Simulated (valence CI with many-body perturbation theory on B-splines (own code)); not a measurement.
No⁸¹⁺: E2, M1 decay

Calculated by relativistic CI+MBPT: three valence electrons over a frozen Dirac-Fock core [Ar], a basis of 9 s, 9 p, 10 d, 8 f, 5 g, 3 h, 1 i functions for each j, with the one-electron correlation potential Σ1 (screened to all orders), the two-electron term Σ2, the three-electron term Σ3, Breit, model QED; selected single and double excitations, second order for the rest (own B-spline code, finite nucleus).

No measured spectrum was set against this ion. As an estimate, large intervals hold to a few tenths of a per cent, small ones and those within an open d or f shell to about a per cent. The list stops below the first excitations out of the core. Only levels of the ground parity were solved; by the run's estimate the other parity begins above the list, which can be wrong where configurations are misplaced.

Lines 1 to 6 of 6 in falling wavelength, among levels below 359.23 eV, chosen from the decays that carry over 1 % of a level's rate. Wavelengths and rates use the calculated energies. Electric multipoles are in the length gauge, E1 and E2 with the static RPA response of the core. S is in atomic units (e²a₀⁴ for E2 and M2, e²a₀⁶ for E3), for M1 in squared Bohr magnetons. Weak lines are less certain than strong ones. Lines between different terms over intervals too small for the method are left out, as are lines whose strength nearly cancels.

Levels are named by their leading jj configuration (3d3/2^4 stands for four electrons in 3d with j = 3/2), which in mixed levels can hold well under half, so a name can repeat and another be missing.

```
λ vac (nm)                  Upper                  Lower  Type   A (s⁻¹)  S (a.u.)
     105.6  (3d3/2^2 3d5/2) J=9/2  (3d3/2^2 3d5/2) J=5/2    E2  1.56e-04  1.82e-06
     86.61  (3d3/2^2 3d5/2) J=7/2  (3d3/2^2 3d5/2) J=5/2    M1  1.36e+04  2.62e+00
     3.887  (3d3/2^2 3d5/2) J=5/2        (3d3/2^3) J=3/2    M1  3.49e+08  4.55e+00
     3.781  (3d3/2^2 3d5/2) J=3/2        (3d3/2^3) J=3/2    M1  2.71e+08  2.17e+00
     3.720  (3d3/2^2 3d5/2) J=7/2        (3d3/2^3) J=3/2    E2  1.73e+05  8.81e-05
     3.691  (3d3/2^2 3d5/2) J=1/2        (3d3/2^3) J=3/2    M1  9.82e+07  3.66e-01
```

The calculation behind this needed 34 s of wall time on one thread of Arm Neoverse V1. The host was shared with other jobs, which can slow a run.
